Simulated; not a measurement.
**A relaxation, step by step**

CH6AlClN2, closed shell, PBE0-D4/def2-TZVP. Settings:

```yaml
hamiltonian: {xc: pbe0, dispersion: d4}
relax: {f_tol: 0.005, max_steps: 200}
```

Start, a step off a saddle point along its unstable mode:

```tsv
atom	x (Å)	y (Å)	z (Å)
Al1	-0.6158	1.2677	0.7251
N2	-0.3815	-0.4934	-0.1724
C3	0.8480	-1.2902	-0.0496
N4	-0.4991	1.8973	-0.8224
H5	-0.3638	0.0973	-0.8847
Cl6	-0.7978	1.3095	2.8142
H7	-1.1931	-1.1000	-0.2440
H8	0.9264	-2.0189	-0.8557
H9	1.7000	-0.6164	-0.1056
H10	0.8881	-1.8179	0.9061
H11	-0.5114	2.7650	-1.3110
```

```json
{"step": "1", "energy less the last (meV)": "539.4", "largest force component (eV/Å)": "5.380"}
{"step": "2", "energy less the last (meV)": "98.1", "largest force component (eV/Å)": "1.214"}
{"step": "3", "energy less the last (meV)": "45.4", "largest force component (eV/Å)": "0.339"}
{"step": "4", "energy less the last (meV)": "28.7", "largest force component (eV/Å)": "0.409"}
{"step": "5", "energy less the last (meV)": "10.5", "largest force component (eV/Å)": "0.486"}
{"step": "6", "energy less the last (meV)": "5.2", "largest force component (eV/Å)": "0.329"}
{"step": "7", "energy less the last (meV)": "1.3", "largest force component (eV/Å)": "0.207"}
{"step": "8 (rejected trial)", "energy less the last (meV)": "3.7", "largest force component (eV/Å)": "0.244"}
{"step": "9", "energy less the last (meV)": "0.1", "largest force component (eV/Å)": "0.021"}
{"step": "10", "energy less the last (meV)": "0.0", "largest force component (eV/Å)": "0.008"}
{"step": "11", "energy less the last (meV)": "0.0", "largest force component (eV/Å)": "0.006"}
{"step": "12", "energy less the last (meV)": "0.0", "largest force component (eV/Å)": "0.003"}
```

Step 9, positions (Å) and forces (eV/Å):

```json
{"atom": "Al1", "x": "-0.564", "y": "1.281", "z": "0.536", "Fx": "-0.002", "Fy": "0.008", "Fz": "-0.021"}
{"atom": "N2", "x": "-0.381", "y": "-0.526", "z": "-0.262", "Fx": "0.012", "Fy": "0.007", "Fz": "0.007"}
{"atom": "C3", "x": "0.837", "y": "-1.294", "z": "0.045", "Fx": "0.008", "Fy": "0.003", "Fz": "0.007"}
{"atom": "N4", "x": "-0.543", "y": "2.147", "z": "-0.905", "Fx": "-0.002", "Fy": "-0.014", "Fz": "0.010"}
{"atom": "H5", "x": "-0.372", "y": "-0.163", "z": "-1.220", "Fx": "-0.002", "Fy": "-0.009", "Fz": "-0.005"}
{"atom": "Cl6", "x": "-0.618", "y": "0.946", "z": "2.623", "Fx": "-0.001", "Fy": "-0.001", "Fz": "0.006"}
{"atom": "H7", "x": "-1.202", "y": "-1.112", "z": "-0.157", "Fx": "-0.004", "Fy": "0.001", "Fz": "-0.001"}
{"atom": "H8", "x": "0.902", "y": "-2.205", "z": "-0.551", "Fx": "-0.008", "Fy": "0.003", "Fz": "-0.004"}
{"atom": "H9", "x": "1.705", "y": "-0.670", "z": "-0.167", "Fx": "-0.001", "Fy": "-0.002", "Fz": "0.000"}
{"atom": "H10", "x": "0.842", "y": "-1.550", "z": "1.104", "Fx": "0.000", "Fy": "-0.001", "Fz": "-0.003"}
{"atom": "H11", "x": "-0.606", "y": "3.145", "z": "-1.047", "Fx": "0.002", "Fy": "0.003", "Fz": "0.005"}
```

Step 10, positions (Å) and forces (eV/Å):

```
atom       x       y       z      Fx      Fy      Fz
 Al1  -0.565   1.281   0.535   0.000   0.000  -0.005
  N2  -0.379  -0.525  -0.263   0.004   0.005   0.008
  C3   0.838  -1.293   0.046   0.000  -0.004  -0.003
  N4  -0.544   2.149  -0.905   0.001   0.001  -0.001
  H5  -0.371  -0.168  -1.222  -0.001   0.000  -0.003
 Cl6  -0.619   0.945   2.621  -0.001  -0.001   0.002
  H7  -1.201  -1.111  -0.155  -0.002  -0.001   0.001
  H8   0.899  -2.206  -0.549   0.003  -0.001   0.001
  H9   1.707  -0.672  -0.168  -0.002  -0.001   0.000
 H10   0.843  -1.548   1.105  -0.001   0.000  -0.002
 H11  -0.606   3.147  -1.044  -0.001   0.002   0.001
```

Step 11, positions (Å) and forces (eV/Å):

```
atom       x       y       z      Fx      Fy      Fz
 Al1  -0.565   1.282   0.534   0.002   0.002  -0.006
  N2  -0.379  -0.525  -0.262   0.000  -0.006  -0.003
  C3   0.838  -1.294   0.045   0.000   0.004   0.006
  N4  -0.542   2.151  -0.906   0.000  -0.001   0.005
  H5  -0.373  -0.170  -1.223  -0.006  -0.003   0.004
 Cl6  -0.626   0.943   2.620   0.000   0.002   0.002
  H7  -1.200  -1.111  -0.150   0.003   0.006  -0.006
  H8   0.898  -2.208  -0.548   0.000   0.000   0.000
  H9   1.707  -0.673  -0.173   0.000  -0.001   0.000
 H10   0.846  -1.545   1.105   0.002  -0.002  -0.002
 H11  -0.605   3.149  -1.043   0.000  -0.001   0.001
```

Last step (12):

Al1  (-0.564, 1.282, 0.534)
N2  (-0.379, -0.525, -0.262)
C3  (0.838, -1.294, 0.045)
N4  (-0.543, 2.151, -0.905)
H5  (-0.372, -0.170, -1.223)
Cl6  (-0.625, 0.945, 2.620)
H7  (-1.201, -1.110, -0.152)
H8  (0.899, -2.208, -0.548)
H9  (1.707, -0.673, -0.172)
H10  (0.845, -1.547, 1.105)
H11  (-0.606, 3.149, -1.042)
(Å)

Time: 27 s of wall clock on 8 CPU threads of an Intel Xeon Platinum 8259CL; the host was shared. Peak host memory: 0.6 GiB.
